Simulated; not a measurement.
Vertical singlet–triplet gap (eV) of eight silicon and germanium compounds: PBE beside CAM-B3LYP, computed with an electronic-structure code for isolated molecules in the bases named; differences from unrounded values. The eight are the first of their class met in an unordered collection, after screening for sound electronic states; none was chosen by its value. Functionals give these values as differences of separate SCF runs (ΔSCF), EOM-CCSD as a root; each molecule has one DFT geometry for both levels.

| molecule | basis | CAM-B3LYP | PBE | difference |
|---|---|---|---|---|
| C4H7ClSi, SMILES C=C=C(C)[SiH2]Cl | def2-SVPD | 4.59 | 4.39 | -0.20 |
| [(E)-2-silylethenyl]silane (C2H8Si2), SMILES [SiH3]/C=C/[SiH3] | def2-SVPD | 4.04 | ? | ? |
| Se(SH)(OSiH3) (H₄OSSeSi), SMILES [SiH3]O[Se]S | def2-SVPD | 3.34 | 3.11 | -0.23 |
| 3-silylpropylsilane (C3H12Si2), SMILES [SiH3]CCC[SiH3] | def2-SVPD | 7.81 | 6.76 | -1.06 |
| C3H14Si3, SMILES [SiH3]CC([SiH3])C[SiH3] | def2-SVPD | 7.04 | 6.08 | -0.97 |
| C2H12N2Si2, SMILES C[Si@H](CN)N[SiH3] | def2-SVPD | 6.01 | ? | ? |
| CH7ClOSi3, SMILES Cl[Si@@H]1OC[SiH2][SiH2]1 | def2-SVPD | 5.30 | 4.60 | -0.70 |
| CH₁₀OSi₄, SMILES [SiH3][Si@@H]1[SiH2]CO[SiH2]1 | def2-SVPD | 5.17 | ? | ? |

Question: Some entries are withheld; supply them. (An estimate is asked for; the answer gives what the named calculation found.)

Answer: 
- CH₁₀OSi₄, SMILES [SiH3][Si@@H]1[SiH2]CO[SiH2]1, PBE: 4.47
- CH₁₀OSi₄, SMILES [SiH3][Si@@H]1[SiH2]CO[SiH2]1, difference: -0.70
- [(E)-2-silylethenyl]silane (C2H8Si2), SMILES [SiH3]/C=C/[SiH3], PBE: 4.06
- [(E)-2-silylethenyl]silane (C2H8Si2), SMILES [SiH3]/C=C/[SiH3], difference: 0.03
- C2H12N2Si2, SMILES C[Si@H](CN)N[SiH3], PBE: 5.06
- C2H12N2Si2, SMILES C[Si@H](CN)N[SiH3], difference: -0.94

PBE lies below CAM-B3LYP in 7 and above it in 1 of the eight; the mean signed difference is -0.60 and the largest -1.06 eV.
